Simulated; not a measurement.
Consider the ligand exchange at the Al–O bond: `[AlH2][O]CS[SiH3]` + `NCN` → `NC[NH][AlH2]` + `OCS[SiH3]`.

Gas-phase electronic energies from the program, PBE0-D4/def2-TZVP geometries. CBS: MP2 limit from def2 TZ/QZ plus the TZ coupled-cluster correction, frozen cores. DFT in def2-TZVPP. Each species was taken in one conformer, which may not be the lowest. Close contacts that the SMILES don't draw, and that count in the energies: S···Al 2.50 Å in `[AlH2][O]CS[SiH3]`.

`[AlH2][O]CS[SiH3]`:

Z-matrix (Å, degrees):
```
Al
C 1 2.538
S 1 2.498 2 44.6
O 1 1.773 2 30.5 3 -171.5
H 1 1.585 2 117.1 3 91.0
H 1 1.590 2 120.5 3 -80.9
H 2 1.097 1 132.0 3 92.2
H 2 1.097 1 118.1 3 -92.4
Si 3 2.162 1 94.8 2 -98.2
H 9 1.484 3 108.1 1 162.7
H 9 1.480 3 106.8 1 -78.3
H 9 1.480 3 108.3 1 42.9
```

`NCN`:

```xyz
9

N    -0.179   -1.308   -0.232
C     0.507   -0.075    0.053
N    -0.387    1.033    0.371
H    -0.874   -1.481    0.486
H    -0.669   -1.253   -1.115
H     1.175    0.127   -0.796
H     1.146   -0.228    0.928
H     0.126    1.809    0.770
H    -0.846    1.376   -0.465
```

`NC[NH][AlH2]`:

Cartesian coordinates in Å:
```
N -0.846 0.573 1.548
C -0.839 0.269 0.128
N 0.482 0.427 -0.417
Al 1.465 -0.764 -1.282
H -1.791 0.588 1.911
H -0.326 -0.130 2.060
H -1.552 0.958 -0.345
H -1.177 -0.750 -0.115
H 0.842 1.350 -0.213
H 0.846 -2.208 -1.487
H 2.895 -0.312 -1.788
```

`OCS[SiH3]`:

Cartesian coordinates in Å:
```
O -1.891 -0.709 -0.554
C -1.087 0.388 -0.833
S 0.651 -0.027 -1.265
Si 1.464 -0.097 0.697
H -1.543 -1.167 0.217
H -1.496 0.866 -1.722
H -1.072 1.121 -0.018
H 2.865 -0.566 0.575
H 0.693 -1.046 1.552
H 1.417 1.237 1.352
```

CCSD(T)/CBS gives +14.6 kcal/mol.

(1) Another level gave +13.2 kcal/mol. Which?
A. HF/def2-TZVPP
B. B2PLYP/def2-TZVPP
C. r2SCAN-D4/def2-TZVPP
D. PBE0/def2-TZVPP

Largest T1 diagnostic among the species: 0.013.

Answers

(1) B. B2PLYP 13.2, PBE0 14.5, HF/def2-TZVPP 12.0, r2SCAN-D4 16.0 kcal/mol.

In def2-TZVPP, CCSD(T) changes the Hartree–Fock value by +2.3 kcal/mol (the triples alone add +0.7 kcal/mol) and MP2 changes it by +2.7 kcal/mol. The D4 term adds +2.0 kcal/mol with B3LYP and +1.0 kcal/mol with PBE0; it sums over pairs of atoms, weighted by their polarisabilities, and B3LYP, whose exchange is more repulsive, gets the larger term.

B3LYP here is the variant with VWN-RPA as its local correlation; programs differ in this.

CCSD(T)/CBS has its own doubt, a few kJ/mol and more with outer-core shells, so smaller differences from it don't rank the levels.

Wall-clock times of runs on species here (9 to 12 atoms): PBE0-D4/def2-TZVPP single point (4 runs), 1.9 to 4.9 s each on 2 to 4 threads; r2SCAN-D4/def2-TZVPP single point (4 runs), 3.6 to 7.5 s each on 2 to 4 threads; PBE0-D4/def2-TZVP relaxation (4 runs), 14 to 57 s each on 2 to 4 threads; PBE0-D4/def2-TZVP vibrational analysis (3 runs), 65 s to 3.2 min each on 2 threads; CCSD(T)/def2-TZVPP single point (4 runs), 33 s to 8.6 min each on 2 to 4 threads. The processor was Arm Neoverse V1. The hosts were shared with other jobs. The program was a development build.
